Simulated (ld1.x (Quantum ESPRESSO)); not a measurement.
**Md PAW: all-electron and pseudo phase curves**

| Quantity | Value |
| --- | --- |
| Element | mendelevium |
| Generator | ld1.x (Quantum ESPRESSO) 7.5 |
| Type | PAW |
| Functional | Wu–Cohen |
| Relativity | scalar-relativistic |
| Frozen core | [Xe] 4f14 5d10 6s2 |
| Valence charge | 21 |
| Reference configuration | 5f12.5 6p6 6d0.5 7s2 7p0 |
| Partial waves | 7s (bound): rcut 3.20, rcutus 3.45 bohr; 7s channel at 2.4 Ry: rcut 3.20, rcutus 3.45 bohr; 6p (bound): rcut 2.55, rcutus 2.75 bohr; 7p (bound, empty): rcut 2.55, rcutus 2.75 bohr; 6d (bound): rcut 3.60, rcutus 4.35 bohr; 6d channel at 3.5 Ry: rcut 3.60, rcutus 4.35 bohr; 5f (bound): rcut 0.70, rcutus 0.90 bohr; 5f channel at -0.2 Ry: rcut 0.70, rcutus 0.90 bohr |
| Local potential | all-electron potential smoothed inside 1.55 bohr (lloc = -1) |
| Core correction | Bessel-smoothed model core inside 0.60 bohr |
| Augmentation charge | PSQ, inside the norm-conserving radii |

The phase is arctan(r·u′/u) with u = r·R(r), unwrapped; energies in Ry, scanned from -4 to 5 Ry. A pole is an energy at which the radial function vanishes at the test radius. The pseudo phase is shifted by a multiple of π to meet the all-electron one at the reference energy, and phase errors are pseudo minus all-electron; the curves can meet again beyond the range given. Levels narrower than the energy grid can be missing from the lists of poles.

| channel | radius (bohr) | reference energy (Ry) | poles, all-electron | poles, pseudo | unbroken range about the reference energy with phases within 0.05 rad | phase error 1 Ry above the reference energy (rad) |
| --- | --- | --- | --- | --- | --- | --- |
| s | 4.73 | -0.34 | -0.09, 2.27 | -0.09, 2.27, 2.89 | below 2.8 | -0.005 |
| p | 4.73 | -0.07 | 0.63, 3.32 | 0.58, 2.15 | -1.8 to 0.9 | -0.059 |
| d | 4.73 | -0.07 | 0.08, 1.83, 4.88 | 0.07, 1.52, 3.95 | below 0.3 | -0.413 |
| f | 4.73 | -0.59 | 1.41, 3.72 | 1.39, 3.50 | below 2.0 | -0.004 |

The ghost test of this file was not conclusive. Its overlap operator is not positive definite in a basis up to 400 Ry (lowest eigenvalue s -0.24, p -0.39), so the file is unfit for use: the generalised eigenproblem breaks down once the basis is large enough, and its test numbers describe a broken file.

Phases in the d channel:

| E (Ry) | all-electron | pseudo |
| --- | --- | --- |
| -4.00 | 1.465 | 1.465 |
| -3.76 | 1.461 | 1.461 |
| -3.52 | 1.458 | 1.458 |
| -3.28 | 1.453 | 1.453 |
| -3.04 | 1.449 | 1.449 |
| -2.80 | 1.444 | 1.444 |
| -2.56 | 1.438 | 1.438 |
| -2.32 | 1.431 | 1.431 |
| -2.08 | 1.423 | 1.423 |
| -1.84 | 1.413 | 1.413 |
| -1.60 | 1.401 | 1.401 |
| -1.36 | 1.386 | 1.385 |
| -1.12 | 1.366 | 1.365 |
| -0.88 | 1.337 | 1.335 |
| -0.64 | 1.289 | 1.286 |
| -0.40 | 1.182 | 1.175 |
| -0.16 | 0.461 | 0.445 |
| 0.08 | -1.574 | -1.589 |
| 0.32 | -1.816 | -1.886 |
| 0.56 | -2.113 | -2.586 |
| 0.80 | -3.289 | -4.206 |
| 1.04 | -4.308 | -4.538 |
| 1.28 | -4.541 | -4.650 |
| 1.52 | -4.639 | -4.712 |
| 1.76 | -4.698 | -4.758 |
| 2.00 | -4.744 | -4.801 |
| 2.24 | -4.789 | -4.848 |
| 2.48 | -4.844 | -4.913 |
| 2.72 | -4.931 | -5.028 |
| 2.96 | -5.142 | -5.324 |
| 3.20 | -6.207 | -6.507 |
| 3.44 | -7.412 | -7.416 |
| 3.68 | -7.643 | -7.658 |
| 3.92 | -7.729 | -7.821 |
| 4.16 | -7.777 | -10.415 |
| 4.40 | -7.809 | -10.829 |
| 4.64 | -7.833 | -10.891 |
| 4.88 | -7.854 | -10.924 |

Time and hardware: the run behind this took 3.3 s of wall time on one thread (processor not recorded).
